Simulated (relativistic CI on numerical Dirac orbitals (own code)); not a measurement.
One change at a time: Db32+

Base calculation: Dirac-Coulomb-Breit CI, separate exchange-only KLI orbitals for each configuration, a model potential for QED, unscaled Slater integrals.

Configurations in the expansion (outside the closed core [Kr] 4d10 4f14): 5s²5p⁶5d⁵, 5s²5p⁶5d⁴5f, 5s²5p⁵5d⁶, 5s²5p⁶5d⁴6s, 5s²5p⁶5d⁴5g, 5s²5p⁵5d⁵5f, 5s5p⁶5d⁶, 5s²5p⁶5d³5f6s, 5s²5p⁶5d⁴6p, 5s²5p⁵5d⁵5g, 5s5p⁶5d⁵5f, 5s²5p⁶5d³6s6p, 5s²5p⁶5d⁴6d, 5s²5p⁶5d⁴7s, 5s²5p⁶5d³6s², 5s²5p⁶5d²5f6s², 5s²5p⁶5d²5g6s², 5s²5p⁵5d³5f6s², 5p⁶5d⁷, 5p⁵5d⁸, 5p⁵5d⁷5f. Double excitations out of closed p, d and f shells are left out; levels of such configurations are missing from the list, as are those of other unlisted configurations, and high levels can miss mixing partners. These lack a partner that the ground configuration has and come out too high: 5s²5p⁵5d⁵5g.

The lowest level and the first level of each name with at least 55 % of one term (blank where a level has no safe partner in the second run):

```json
{"Level": "5s²5p⁶5d⁵ ²D5/2", "Base (cm⁻¹)": "0", "Shift (cm⁻¹)": "0"}
{"Level": "5s²5p⁶5d⁵ ²D3/2", "Base (cm⁻¹)": "284879", "Shift (cm⁻¹)": "-1817"}
{"Level": "5s²5p⁶5d⁵ ⁴G9/2", "Base (cm⁻¹)": "400326", "Shift (cm⁻¹)": "+3869"}
{"Level": "5s²5p⁶5d⁵ ²I13/2", "Base (cm⁻¹)": "410094", "Shift (cm⁻¹)": "+5729"}
{"Level": "5s²5p⁶5d⁵ ⁴D1/2", "Base (cm⁻¹)": "410537", "Shift (cm⁻¹)": "+2183"}
{"Level": "5s²5p⁶5d⁵ ²G7/2", "Base (cm⁻¹)": "437712", "Shift (cm⁻¹)": "+4150"}
{"Level": "5s²5p⁶5d⁵ ⁴F5/2", "Base (cm⁻¹)": "444168", "Shift (cm⁻¹)": "-282"}
{"Level": "5s²5p⁶5d⁵ ²P3/2", "Base (cm⁻¹)": "515429", "Shift (cm⁻¹)": "+3227"}
{"Level": "5s²5p⁵5d⁶ ⁴H°13/2", "Base (cm⁻¹)": "1545089", "Shift (cm⁻¹)": "-12738"}
{"Level": "5s²5p⁵5d⁶ ⁴I°15/2", "Base (cm⁻¹)": "1573898", "Shift (cm⁻¹)": "-14026"}
```

At this charge energies of transitions that change n are usually good to better than 1 %, and those within a shell (Δn = 0) to a few per cent. Terms inside the open d or f shell come out 10 to 20 % too wide with unscaled integrals.

Problem. One thing was changed in a second run, which moved the levels as shown. Which?
A. valence Slater integrals scaled by 0.9
B. Breit term removed
C. configuration mixing switched off
D. QED terms removed

Solution. C. Configuration mixing switched off. Without mixing, levels that were pushed by configurations of the same parity and J return to their single-configuration places.

LS names give the leading component of a level, which can be under half, so a name can repeat, a term be missing and a line seem to break the LS rules.

Cost: of two timed runs behind this, the shorter took 26 s of wall time and the longer 27 s, on one thread of Arm Neoverse N1. The hosts were shared with other jobs, which can slow a run.
